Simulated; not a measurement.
Neutral moscovium, configuration [Rn] 5f14 6d10 7s2 7p1 6f2 (a chosen configuration; the ground configuration is not known). Calculated with a radial shooting solver on a logarithmic mesh with Libxc functionals: Dirac Kohn-Sham, PBE, spin-unpolarised, spherical densities, point nucleus; open shells fill j = l - 1/2 first.

Spin-orbit splittings of the eigenvalues, e(l+1/2) - e(l-1/2), with zeta = 2 splitting/(2l+1) and mean radii in bohr:

| shell | occ. | splitting (eV) | zeta (eV) | <r> j=l-1/2 | <r> j=l+1/2 |
|---|---|---|---|---|---|
| 2p | 6 | 12760 | 8507 | 0.02917 | 0.04326 |
| 3p | 6 | 3104 | 2069 | 0.09337 | 0.1185 |
| 3d | 10 | 505.3 | 202.1 | 0.1008 | 0.1075 |
| 4p | 6 | 892.5 | 595.0 | 0.2129 | 0.2584 |
| 4d | 10 | 138.0 | 55.20 | 0.2495 | 0.2612 |
| 4f | 14 | 40.96 | 11.70 | 0.2401 | 0.2456 |
| 5p | 6 | 260.4 | 173.6 | 0.4347 | 0.5225 |
| 5d | 10 | 35.70 | 14.28 | 0.5491 | 0.5742 |
| 5f | 14 | 7.922 | 2.263 | 0.6505 | 0.6658 |
| 6p | 6 | 58.03 | 38.69 | 0.9134 | 1.137 |
| 6d | 10 | 4.960 | 1.984 | 1.413 | 1.508 |
| 6f | 2 | 0.002813 | 0.0008037 | 10.25 | 10.29 |
| 7p | 1 | 6.766 | 4.511 | 2.342 | 3.077 |
| 7d | 0 | 0.2126 | 0.08506 | 5.514 | 5.886 |

Run time: the run behind this took 0.31 s (wall time) on one thread (processor not recorded).
